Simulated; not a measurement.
(1) Predict a relaxed structure of Nb(OEt)4 (C8H20NbO4), charge 0, doublet, at r2SCAN-D4/def2-SVP.

Answers

(1) 
```
atom   x (Å)   y (Å)   z (Å)
 Nb1   0.495   0.187   0.035
  O2  -0.960   0.633   1.188
  C3  -2.332   0.921   1.208
  C4  -2.637   2.271   0.581
  H5  -2.890   0.119   0.683
  H6  -2.669   0.909   2.262
  H7  -3.716   2.489   0.627
  H8  -2.096   3.072   1.107
  H9  -2.327   2.287  -0.477
 O10   1.196   0.602  -1.693
 C11   0.780   0.638  -3.031
 C12  -0.442   1.519  -3.235
 H13   1.622   1.012  -3.644
 H14   0.562  -0.395  -3.373
 H15  -0.725   1.555  -4.299
 H16  -1.303   1.128  -2.667
 H17  -0.241   2.547  -2.893
 O18  -0.245  -1.484  -0.515
 C19  -0.484  -2.820  -0.166
 C20  -1.648  -2.945   0.803
 H21  -0.693  -3.390  -1.091
 H22   0.432  -3.259   0.279
 H23  -1.820  -4.000   1.072
 H24  -1.448  -2.377   1.726
 H25  -2.571  -2.549   0.351
 O26   1.883   0.962   1.075
 C27   2.884   0.787   2.038
 C28   3.700  -0.471   1.796
 H29   3.542   1.676   2.010
 H30   2.425   0.759   3.046
 H31   4.494  -0.574   2.553
 H32   3.060  -1.367   1.846
 H33   4.171  -0.442   0.800
```
The metal has 4 neighbours: O 1.91 Å, O 1.91 Å, O 1.91 Å, O 1.90 Å. This is one stationary point.

In the def2 sets Nb takes a core potential; there is no spin–orbit coupling. The relaxation made no stability test and no search for a lower SCF solution. No other spin state of charge 0 was run.

Timing: the r2SCAN-D4/def2-SVP relaxation behind this (33 atoms in its input) took 2.9 min of wall time on one NVIDIA H100 GPU, with 2 threads of AMD EPYC 7R13. Command: `dft run in.yaml --threads 2 --pin off --events-out ev --progress --plain --max-ram 32768MiB --backend cuda --devices 0, --max-vram 18GiB`. The host and GPU were shared, and the program was a development build.
